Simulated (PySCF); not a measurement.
## What moves σ(Ge)?

GIAO PBE0/pcSseg-1 on PBE0-D3(BJ)/def2-SVP geometries (PySCF 2.14, gas phase, non-relativistic):

```csv
SMILES,IAO charge (e) of Ge,σ(Ge) (ppm)
C[S][GeH3],0.416,1478.6
C[O][GeH2][S]C,0.773,1305.7
C[S][GeH2][CH](F)F,0.554,1415.4
C[S][GeH2][c]1ccco1,0.584,1436.5
CC#[C][GeH2][S]C,0.604,1461.2
C[S][GeH2][O][SiH3],0.782,1305.9
C[S][GeH2][C](F)(F)C(F)(F)F,0.538,1417.0
```

Question: Fit σ(Ge) as a line in the IAO charge of Ge. How well does it hold?

Answer: σ = 1699.3 − 488.0 x, with x in e; correlation -0.91, rms deviation 26.7 ppm, largest 56.7 ppm at `CC#[C][GeH2][S]C`. A charge says how many electrons sit at the atom, not how easily they circulate, so such a line holds only within like compounds.

Question: A further member, `C[S][GeH2][c]1ccccc1`, has x = 0.566. What does the line predict, and what does the calculation give?

Answer: The line gives 1423.1 ppm; the calculation 1408.3 ppm, a difference of -14.8 ppm, within the usual scatter of the fit.

Spin–orbit effects of the fourth-row atoms are absent.

Cost: 8 timed runs behind this (PBE0/pcSseg-1 NMR shielding; inputs of 9 to 19 atoms) needed 14 to 72 s of wall time each (median 36 s), on one thread of various Arm Neoverse processors. The hosts were shared with other jobs, which can slow a run.
